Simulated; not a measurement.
All-electron atom: the fermium ion Fm82+ in [Ar]. All-electron calculation, non-relativistic Kohn-Sham, TPSS, spin-polarised, spherical densities, point nucleus; meta-GGA in the generalised Kohn-Sham scheme; relativity is left out, which matters for an element this heavy. Program: a radial shooting solver on a logarithmic mesh with Libxc functionals.

Normalised radial functions P(r) = r R(r), r in bohr:

r              3s       3p
0.001487   0.4477   0.0217
0.00165    0.4883   0.0265
0.001845   0.5350   0.0328
0.002048   0.5811   0.0400
0.00229    0.6333   0.0494
0.002541   0.6840   0.0600
0.002842   0.7404   0.0740
0.003154   0.7939   0.0897
0.003528   0.8518   0.1101
0.003946   0.9089   0.1348
0.004378   0.9597   0.1624
0.004897   1.0102   0.1979
0.005434   1.0513   0.2370
0.006078   1.0865   0.2870
0.006744   1.1082   0.3414
0.007543   1.1160   0.4100
0.00837    1.1055   0.4836
0.009362   1.0707   0.5747
0.01047    1.0073   0.6786
0.01162    0.9188   0.7866
0.013      0.7879   0.9150
0.01442    0.6307   1.0441
0.01613    0.4217   1.1912
0.0179     0.1914   1.3318
0.02002   -0.0922   1.4815
0.02221   -0.3819   1.6117
0.02484   -0.7109   1.7322
0.02779   -1.0404   1.8192
0.03083   -1.3268   1.8565
0.03449   -1.5882   1.8337
0.03827   -1.7607   1.7398
0.0428    -1.8406   1.5457
0.0475    -1.7912   1.2698
0.05312   -1.5839   0.8659
0.05895   -1.2395   0.3968
0.06593   -0.7116  -0.1922
0.07375   -0.0487  -0.8359
0.08183    0.6429  -1.4419
0.09153    1.4030  -2.0499
0.1016     2.0518  -2.5208
0.1136     2.6097  -2.8742
0.126      2.9373  -3.0243
0.141      3.0463  -2.9787
0.1564     2.9219  -2.7578
0.175      2.5829  -2.3689
0.1957     2.1022  -1.8872
0.2172     1.6074  -1.4220
0.2429     1.1029  -0.9648
0.2695     0.7123  -0.6189
0.3015     0.4013  -0.3473
0.3345     0.2121  -0.1835
0.3741     0.0943  -0.0817
0.4151     0.0391  -0.0341
0.4643     0.0130  -0.0114

3s: eigenvalue -11632.3 eV, 2 radial nodes at r = 0.0193, 0.0743 bohr, <r> = 0.146 bohr, 90 % of the charge inside 0.211 bohr. 3p: eigenvalue -11407.8 eV, 1 radial node at r = 0.0637 bohr, <r> = 0.137 bohr, 90 % of the charge inside 0.202 bohr.

Cost: the calculation behind this took 0.09 s on one thread (processor not recorded).
